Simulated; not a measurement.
Exchange energies: the exact (Fock) value of the Kohn-Sham orbitals and density-functional approximations, in hartree. Species: Hf4+ [Xe] 4f14; He+ 1s1; Rn50+ [Kr]. Method: non-relativistic Kohn-Sham, LDA (Slater exchange, Perdew-Wang correlation), spin-polarised, spherical densities, point nucleus; computed with a radial shooting solver on a logarithmic mesh with Libxc functionals. Every spin shell is full or empty, so the densities are truly spherical. Functionals are evaluated on that one density, not self-consistently.

functional	Hf4+	He+	Rn50+
exact	-288.197	-0.609465	-284.796
LDA	-277.15	-0.52323	-271.29
PBE	-287.71	-0.59778	-283.65
PBEsol	-283.29	-0.57167	-278.57
revPBE	-287.99	-0.60671	-284.11
PW86	-287.73	-0.60853	-284.14
OPTX	-293.82	-0.60652	-288.87
AM05	-277.80	-0.54281	-272.35
SOGGA	-283.26	-0.57032	-278.52
B86b	-288.75	-0.60358	-284.83
revTPSS	-286.07	-0.60990	-282.10
SCAN	-288.81	-0.61001	-285.12
MS2	-286.77	-0.61020	-283.05
TASK	-283.06	-0.61001	-278.70

Cost: 3 timed runs behind this took 0.05 to 0.25 s of wall time each, on one thread (processor not recorded).
